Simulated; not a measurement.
Reactions of C2H5FGeO, SMILES `[CH3][GeH]([F])[CH]=O`.

Program: an electronic-structure code. Geometries: PBE0-D4/def2-TZVP. ΔE: electronic, gas phase. CCSD(T)/CBS adds triple-zeta CCSD(T) − MP2 to the extrapolated MP2 energy (def2 sets, frozen cores). This one scheme is used for every species, atoms too. Functionals use def2-TZVPP. No spin–orbit coupling; open shells (•) take unrestricted orbitals. Spin–orbit coupling would lower the free atoms: a little for C, F, O; clearly for Ge. Bonds to Ge are less sure, by a few kJ/mol each and by 10 to 20 or more in all where they break to atoms, as the def2 sets lack core-valence functions. Scalar relativity is left out up to krypton. Each species was taken in one conformer, which may not be the lowest. Close contacts that the SMILES don't draw, and that count in the energies: Ge···O 2.46 Å in `F[CH]1O[CH2][GeH2]1`.

```json
{"reaction": "`[CH3][GeH]([F])[CH]=O` + `[SiH3]O[SiH3]` → `O=C[SiH2]O[SiH3]` + `[CH3][GeH2][F]`", "CCSD/CBS(def2) (kcal/mol)": "-2.3", "PBE0-D4 (kcal/mol)": "-2.3", "PBE-D4 (kcal/mol)": "-2.0"}
{"reaction": "`[CH3][GeH]([F])[CH]=O` + `CC(C)(C)N` → `[CH3][GeH]([F])[NH]C(C)(C)C` + `C=O`", "CCSD/CBS(def2) (kcal/mol)": "-11.8", "PBE0-D4 (kcal/mol)": "-9.8", "PBE-D4 (kcal/mol)": "-8.4"}
{"reaction": "`[CH3][GeH]([F])[CH]=O` + NH₃ → `[CH3][GeH]([NH2])[F]` + `C=O`", "CCSD/CBS(def2) (kcal/mol)": "-11.4", "PBE0-D4 (kcal/mol)": "-9.5", "PBE-D4 (kcal/mol)": "-7.9"}
{"reaction": "`[CH3][GeH]([F])[CH]=O` → `CC=O` + `[F][GeH]`", "CCSD/CBS(def2) (kcal/mol)": "23.2", "PBE0-D4 (kcal/mol)": "24.3", "PBE-D4 (kcal/mol)": "21.6"}
{"reaction": "`[CH3][GeH]([F])[CH]=O` → `[CH3][Ge][F]` + `C=O`", "CCSD/CBS(def2) (kcal/mol)": "19.3", "PBE0-D4 (kcal/mol)": "22.3", "PBE-D4 (kcal/mol)": "19.5"}
{"reaction": "`[CH3][GeH]([F])[CH]=O` → `F[CH]1O[CH2][GeH2]1`", "CCSD/CBS(def2) (kcal/mol)": "50.0", "PBE0-D4 (kcal/mol)": "45.5", "PBE-D4 (kcal/mol)": "45.7"}
{"reaction": "`[CH3][GeH]([F])[CH]=O` + `CC(C)(C)NN` → `[CH3][GeH]([F])[NH]C(C)(C)C` + `NC=O`", "CCSD/CBS(def2) (kcal/mol)": "-60.1", "PBE0-D4 (kcal/mol)": "-60.3", "PBE-D4 (kcal/mol)": "-58.8"}
{"reaction": "`[CH3][GeH]([F])[CH]=O` + H₂ → `[CH3][GeH2][F]` + `C=O`", "CCSD/CBS(def2) (kcal/mol)": "-10.5", "PBE0-D4 (kcal/mol)": "-9.0", "PBE-D4 (kcal/mol)": "-6.9"}
{"reaction": "`[CH3][GeH]([F])[CH]=O` → 2 C• + F• + Ge• + 5 H• + O•", "CCSD/CBS(def2) (kcal/mol)": "881.8", "PBE0-D4 (kcal/mol)": "893.5", "PBE-D4 (kcal/mol)": "916.6"}
{"reaction": "`[CH3][GeH]([F])[CH]=O` + `BN` → `B[NH][GeH]([CH3])[F]` + `C=O`", "CCSD/CBS(def2) (kcal/mol)": "-10.4", "PBE0-D4 (kcal/mol)": "-7.7", "PBE-D4 (kcal/mol)": "-5.9"}
```

Task: Give the CCSD(T)/CBS values in the same order. (Estimate.)

Result: the program gave: -2.3, -12.1, -11.0, 24.2, 20.0, 49.3, -60.3, -9.2, 897.3, -10.1 kcal/mol.

Largest T1 diagnostic: 0.016, for `NC=O`.

Wall times of runs on species here (2 to 22 atoms): PBE-D4/def2-TZVPP single point (18 runs), 0.1 to 4.4 s each on 2 to 6 threads, plus one NVIDIA H100 GPU for one of the runs; PBE0-D4/def2-TZVPP single point (18 runs), 0.05 to 6.5 s each on 2 to 6 threads, plus one NVIDIA H100 GPU for one of the runs; PBE0-D4/def2-TZVP relaxation (18 runs), 0.15 to 47 s each on 2 to 6 threads, plus one NVIDIA H100 GPU for one of the runs; CCSD(T)/def2-TZVPP single point (18 runs), 0.1 s to 10 min each on 2 to 6 threads, plus one NVIDIA H100 GPU for 2 of the runs; PBE0-D4/def2-TZVP vibrational analysis (13 runs), 0.15 s to 5.1 min each on 2 to 4 threads. They ran on various AMD EPYC and Arm Neoverse processors (where recorded). Some hosts and some GPUs were shared, so the times are rough. The program was a development build.
